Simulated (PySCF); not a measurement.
**How the electrostatic solvation energy scales with the dielectric constant**

System: HF2GaO (SMILES [OH][Ga]([F])[F]), singlet, at a GFN2-xTB geometry (such geometries of metal compounds can be far from the true shape). Level: HF/6-31G (PySCF). Sums are taken with unrounded values, so a last digit can differ.

IEF-PCM at a fixed geometry gives E(solvent) - E(gas) = -18.31 kcal/mol in water (ε = 78.3553). Other solvents: dimethylsulfoxide (ε = 46.826), dichloromethane (ε = 8.93), chloroform (ε = 4.7113).

Question: Estimate the other solvents by scaling with f(ε) = (ε - 1)/(2ε + 1) (Onsager, for a dipole).

Answer: f = 0.4905 for water; each estimate is -18.31 × f(ε)/0.4905.
| solvent | f(ε) | estimate (kcal/mol) | IEF-PCM run (kcal/mol) |
|---|---|---|---|
| dimethylsulfoxide | 0.4842 | -18.07 | -18.06 |
| dichloromethane | 0.4205 | -15.70 | -15.56 |
| chloroform | 0.3561 | -13.29 | -13.07 |
The scaling leaves out higher multipoles, the cavity's shape and the solute's polarisation. Cavity and dispersion terms are in neither column.
